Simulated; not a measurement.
Species: Pt. Configuration: [Xe] 4f14 5d9 6s1 (the NIST ground configuration).

Method: scalar-relativistic Kohn-Sham, BLYP, spin-polarised, spherical densities, finite nucleus; open shells are filled with parallel spins first (spin-orbit coupling, left out, can overturn this in heavy ions); Fermi nuclear charge, rms radius 5.427 fm; computed with a radial shooting solver on a logarithmic mesh with Libxc functionals.

Energy parts (eV):
part                       energy
total                  -500980.45
kinetic                 558462.46
electron-nucleus      -1244663.03
Hartree                 194883.22
exchange-correlation     -9663.11

Orbitals (lengths in bohr, moments of r in powers of bohr):
orbital  occ.  eigenvalue (eV)   <1/r>
1s up       1        -78404.19   93.91
1s down     1        -78404.18   93.91
2s up       1        -13774.63   22.01
2s down     1        -13774.57   22.01
2p up       3        -11942.06   19.67
2p down     3        -11942.01   19.67
3s up       1        -3235.310   8.160
3s down     1        -3235.279   8.160
3p up       3        -2701.383   7.465
3p down     3        -2701.349   7.465
3d up       5        -2121.203   7.032
3d down     5        -2121.152   7.032
4s up       1        -694.8465   3.492
4s down     1        -694.7724   3.492
4p up       3        -519.6746   3.158
4p down     3        -519.6026   3.158
4d up       5        -306.6512   2.826
4d down     5        -306.5675   2.826
4f up       7         -69.9726   2.389
4f down     7         -69.8544   2.390
5s up       1        -101.8927   1.418
5s down     1        -101.4405   1.420
5p up       3         -56.1507   1.199
5p down     3         -55.5796   1.202
5d up       5          -6.3561  0.7847
5d down     4          -5.5684  0.7866
6s up       1          -5.9708  0.4366
6s down     0          -5.2154  0.4268

The highest occupied level is 5d down at -5.568 eV. Summed over all electrons, <r^2> = 61.56 bohr^2, which gives a Langevin (diamagnetic) susceptibility term of -48.8 x 10^-6 cm^3/mol. For comparison, the ionisation energy in NIST's Atomic Spectra Database is 8.959 eV (measured). In exact Kohn-Sham theory the highest level is minus the ionisation energy, but local and semilocal functionals leave it too shallow, through self-interaction and a potential that decays too fast; potentials with the right tail come closer. The spin density at the nucleus is 112.2 e/bohr^3 (1s 0.3, 2s -0.4, 3s 0.1, 4s 0.6, 5s -4.6, 6s 116.3). The density falls to 0.001 e/bohr^3 at r = 4.36 bohr. The electron density at the nucleus is 2.117e+06 e/bohr^3 (large components only).

Run time: the calculation behind this took 0.44 s on one thread (processor not recorded).
